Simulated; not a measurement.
The numbers below are computed, except where a source is named.
The silver ion Ag+, configuration [Kr] 4d10.

Code: a radial shooting solver on a logarithmic mesh with Libxc functionals. Model: scalar-relativistic Kohn-Sham, HCTH/407, spin-polarised, spherical densities, finite nucleus; Fermi nuclear charge, rms radius 4.5454 fm.

Energy parts (hartree):
part                        energy
total                  -5319.07932
kinetic                 5525.02993
electron-nucleus      -12842.92192
Hartree                 2151.38851
exchange-correlation    -152.57584

Orbitals (lengths in bohr, moments of r in powers of bohr; <r^-3> diverges for s and p1/2; r(max) is where P^2 peaks):
| orbital | occ. | eigenvalue (hartree) | <r> | <r^2> | r(max) | <r^-3> |
|---|---|---|---|---|---|---|
| 1s | 2 | -930.8239 | 0.03113 | 0.001310 | 0.02017 | - |
| 2s | 2 | -137.5061 | 0.1349 | 0.02147 | 0.1140 | - |
| 2p | 6 | -123.4587 | 0.1176 | 0.01690 | 0.09113 | 3779 |
| 3s | 2 | -25.49192 | 0.3683 | 0.1551 | 0.3326 | - |
| 3p | 6 | -20.86859 | 0.3671 | 0.1565 | 0.3256 | 677.2 |
| 3d | 10 | -13.56969 | 0.3449 | 0.1417 | 0.2733 | 92.73 |
| 4s | 2 | -3.81288 | 0.9120 | 0.9427 | 0.8226 | - |
| 4p | 6 | -2.47507 | 0.9996 | 1.146 | 0.8765 | 111.1 |
| 4d | 10 | -0.58714 | 1.373 | 2.311 | 1.032 | 8.704 |

The highest occupied level is 4d at -15.977 eV. For comparison, the ionisation energy in NIST's Atomic Spectra Database is 21.484 eV (measured). In exact Kohn-Sham theory the highest level is minus the ionisation energy, but local and semilocal functionals leave it too shallow, through self-interaction and a potential that decays too fast; potentials with the right tail come closer. The electron density at the nucleus is 1.491e+05 e/bohr^3 (large components only).

Run time: the calculation behind this took 0.33 s of wall time on one thread (processor not recorded).
